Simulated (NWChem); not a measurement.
```
        SMILES  formula       geometry optimised at
-  -----------  -------  --------------------------
A  [AlH2][PH2]    AlPH4  B3LYP/6-31G* (spherical d)
B   [OH][GeH3]    GeH4O               PBE0/def2-SVP
C           BP     BPH4  B3LYP/6-31G* (spherical d)
D           PP     P2H4  B3LYP/6-31G* (spherical d)
```

Problem. Rank by vertical ionisation energy (ΔSCF), lowest first, as NWChem gives it at PBE/def2-SVP.

Solution. D (8.90 eV), A (9.26 eV), C (9.85 eV), B (10.45 eV)
